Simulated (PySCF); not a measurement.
## A survey of $^{19}$F NMR shifts

Method: GFN2-xTB geometry, shielding tensors at PBE0/pcSseg-1 (GIAO), in PySCF (single conformer, rapidly exchanging positions averaged, non-relativistic Hamiltonian, in vacuum).

Shieldings were converted by a linear fit to measured shifts: $^{19}$F: δ = 146.13 − 0.903σ +14.6 on sp3 carbon (rms 6.0 ppm, 223 shifts, 7.0 ppm with the 5 outliers that the fit left out vs CFCl3, solution or neat liquid). A few per cent of atoms miss by over 2 rms, more outside the fitted compound classes.

Question: Give the $^{19}$F shifts of `FCCC([SiH3])([SiH3])S[SiH3]`, `F/C=C/O/C=C(\F)OC(F)F`, `C=C(F)C(F)(F)F`.

Answer: 
```
                                                               compound                           environment  δ (ppm)
                                            FCCC([SiH3])([SiH3])S[SiH3]             fluorine on an sp3 carbon   -223.3
[F:1]/[CH:2]=[CH:3]/[O:4]/[CH:5]=[C:6](\[F:7])[O:8][CH:9]([F:10])[F:11]  F10/11: fluorine of a CF2 group (×2)    -87.0
[F:1]/[CH:2]=[CH:3]/[O:4]/[CH:5]=[C:6](\[F:7])[O:8][CH:9]([F:10])[F:11]                  F7: vinylic fluorine   -118.8
[F:1]/[CH:2]=[CH:3]/[O:4]/[CH:5]=[C:6](\[F:7])[O:8][CH:9]([F:10])[F:11]                  F1: vinylic fluorine   -177.9
                           [CH2:1]=[C:2]([F:3])[C:4]([F:5])([F:6])[F:7]  F5/6/7: fluorine of a CF3 group (×3)    -72.6
                           [CH2:1]=[C:2]([F:3])[C:4]([F:5])([F:6])[F:7]                  F3: vinylic fluorine   -118.0
```

Question: Order these by $^{19}$F shift, lowest first.
A. COC1=C(F)N(C)CC1
B. Cc1snnc1C(F)(F)F
C. NC[C@]1(CCF)CN[SiH2]N1
D. C#C[C@@]1(F)C[SiH2]O[SiH2]1

Answer: C (-229.7 ppm, fluorine on an sp3 carbon), D (-168.1 ppm, fluorine on an sp3 carbon), A (-157.9 ppm, vinylic fluorine), B (-60.2 ppm, fluorine of a CF3 group).

Timing: 7 timed runs behind this (PBE0/pcSseg-1 NMR shielding; inputs of 9 to 24 atoms) took 9.3 to 89 s of wall time each (median 44 s), on one thread of Arm Neoverse N1 or Arm Neoverse V1 (where recorded). Some hosts were shared, so the times are rough.
